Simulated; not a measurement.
# Nudged elastic band run: Te₄Mo₂HC

input.yaml

```yaml
crystal:
  lattice:
    - [7.1, 0.0, 0.0]
    - [-3.55, 6.14878, 0.0]
    - [0.0, 0.0, 15.15]
  atoms:
    - { symbol: Mo, position: [-0.01884838, -0.00485843, 0.13496444] }
    - { symbol: Te, position: [0.31476659, 0.16193934, 0.25329812] }
    - { symbol: Te, position: [0.31454094, 0.16180741, 0.0165709] }
    - { symbol: Mo, position: [-0.01886243, 0.49515337, 0.13515853] }
    - { symbol: Te, position: [0.31473735, 0.66191817, 0.25339828] }
    - { symbol: Te, position: [0.31433426, 0.66173671, 0.01659433] }
    - { symbol: Mo, position: [0.48132088, -0.00488613, 0.13487841] }
    - { symbol: Te, position: [0.81443016, 0.16162052, 0.25345101] }
    - { symbol: Te, position: [0.81469322, 0.16199132, 0.01660286] }
    - { symbol: Mo, position: [0.4813055, 0.49531364, 0.13486271] }
    - { symbol: Te, position: [0.81437952, 0.66195776, 0.25343087] }
    - { symbol: Te, position: [0.81469433, 0.66183784, 0.01659241] }
    - { symbol: C, position: [0.87772889, 0.44908123, 0.49406311] }
    - { symbol: C, position: [1.07068385, 0.54925403, 0.5052337] }
    - { symbol: H, position: [0.70650219, 0.36043659, 0.48416139] }
    - { symbol: H, position: [1.24184453, 0.63794244, 0.51522075] }
basis:
  ecutwfc: 500.0
kpoints:
  mp_grid: { grid: [2, 2, 1] }
hamiltonian:
  xc: r2scan
scf:
  occupations: { method: gaussian, width: 0.02 }
  lower_state_search: "off"
neb:
  images: 5
  f_tol: 0.03
  initial_path: idpp
  max_iterations: 12
  final_atoms:
    - { symbol: Mo, position: [-0.01867912, -0.00488613, 0.13487841] }
    - { symbol: Te, position: [0.31443016, 0.16162052, 0.25345101] }
    - { symbol: Te, position: [0.31469322, 0.16199132, 0.01660286] }
    - { symbol: Mo, position: [-0.0186945, 0.49531364, 0.13486271] }
    - { symbol: Te, position: [0.31437952, 0.66195776, 0.25343087] }
    - { symbol: Te, position: [0.31469433, 0.66183784, 0.01659241] }
    - { symbol: Mo, position: [0.48115162, -0.00485843, 0.13496444] }
    - { symbol: Te, position: [0.81476659, 0.16193934, 0.25329812] }
    - { symbol: Te, position: [0.81454094, 0.16180741, 0.0165709] }
    - { symbol: Mo, position: [0.48113757, 0.49515337, 0.13515853] }
    - { symbol: Te, position: [0.81473735, 0.66191817, 0.25339828] }
    - { symbol: Te, position: [0.81433426, 0.66173671, 0.01659433] }
    - { symbol: C, position: [1.37772889, 0.44908123, 0.49406311] }
    - { symbol: C, position: [1.57068385, 0.54925403, 0.5052337] }
    - { symbol: H, position: [1.20650219, 0.36043659, 0.48416139] }
    - { symbol: H, position: [1.74184453, 0.63794244, 0.51522075] }
  order_check: false
```

Launched with:

```bash
$ dft run input.yaml --threads 4 --pin off --max-ram 10240MiB --backend cpu --events-out ev --progress --plain --runs-dir out
```

Output, in part (warnings, iteration lines):

```
NEB end point (image 0): max|allowed force component| = 2.746e-2 eV/Å (the criterion of neb.relax_end_points is 1.000e-2)
NEB end point (image 6): max|allowed force component| = 2.745e-2 eV/Å (the criterion of neb.relax_end_points is 1.000e-2)
NEB iter   1: max|band force component| = 3.692e0 eV/Å  barrier→ = 0.2764 eV  barrier← = 0.2764 eV  Δτ_max = 0.1933 Å  (88 SCF iters)
NEB iter   2: max|band force component| = 1.615e0 eV/Å  barrier→ = 0.5984 eV  barrier← = 0.5984 eV  Δτ_max = 0.1953 Å  (73 SCF iters)
NEB iter   3: max|band force component| = 1.463e0 eV/Å  barrier→ = 0.2727 eV  barrier← = 0.2727 eV  Δτ_max = 0.1990 Å  (61 SCF iters)
NEB iter   4: max|band force component| = 9.479e-1 eV/Å  barrier→ = 0.2528 eV  barrier← = 0.2528 eV  Δτ_max = 0.2000 Å  (57 SCF iters)
NEB iter   5: max|band force component| = 2.770e0 eV/Å  barrier→ = 1.0775 eV  barrier← = 1.0775 eV  Δτ_max = 0.1000 Å  (56 SCF iters)
NEB iter   6: max|band force component| = 8.158e-1 eV/Å  barrier→ = 0.1665 eV  barrier← = 0.1665 eV  Δτ_max = 0.1885 Å  (60 SCF iters)
NEB iter   7: max|band force component| = 1.150e0 eV/Å  barrier→ = 0.3063 eV  barrier← = 0.3063 eV  Δτ_max = 0.0949 Å  (55 SCF iters)
NEB iter   8: max|band force component| = 8.297e-1 eV/Å  barrier→ = 0.1076 eV  barrier← = 0.1076 eV  Δτ_max = 0.1923 Å  (53 SCF iters)
NEB iter   9: max|band force component| = 9.687e-1 eV/Å  barrier→ = 0.1661 eV  barrier← = 0.1661 eV  Δτ_max = 0.0991 Å  (50 SCF iters)
NEB iter  10: max|band force component| = 2.945e-1 eV/Å  barrier→ = 0.0650 eV  barrier← = 0.0650 eV  CI = image 3  Δτ_max = 0.0986 Å  (45 SCF iters)
NEB iter  11: max|band force component| = 1.854e-1 eV/Å  barrier→ = 0.0212 eV  barrier← = 0.0212 eV  CI = image 3  Δτ_max = 0.1062 Å  (46 SCF iters)
NEB iter  12: max|band force component| = 7.173e-2 eV/Å  barrier→ = 0.0128 eV  barrier← = 0.0128 eV  CI = image 3  Δτ_max = 0.0770 Å  (47 SCF iters)
Error: NEB band did not converge after 12 iterations: max|band force component| = 7.17e-2 eV/Å (threshold 3.0e-2); raise `neb.max_iterations` in a new run, which can start from the last band evaluated (`neb.initial_path`, with `crystal.atoms` and `neb.final_atoms` set to its first and last images), …
```

It did not converge within its limit. The band didn't meet its force threshold, so its energies are provisional: the largest band force was still 0.07 eV/Å, and over the last iterations the top moved between 0.01 and 0.07 eV. Limits of this set-up: slab without dipole correction, no dispersion correction for a molecule that may bind weakly.

Final band:

```tsv
image	path coordinate (Å)	energy (eV)
0	0.00	0.000
1	1.08	0.004
2	2.15	0.010
3	3.23	0.013
4	4.29	0.009
5	5.36	0.003
6	6.42	0.000
```

The run took 39 min on 4 threads of Intel(R) Xeon(R) Platinum 8259CL CPU @ 2.50GHz (Skylake/Cascade Lake), on a shared host, peak memory 5.2 GiB.
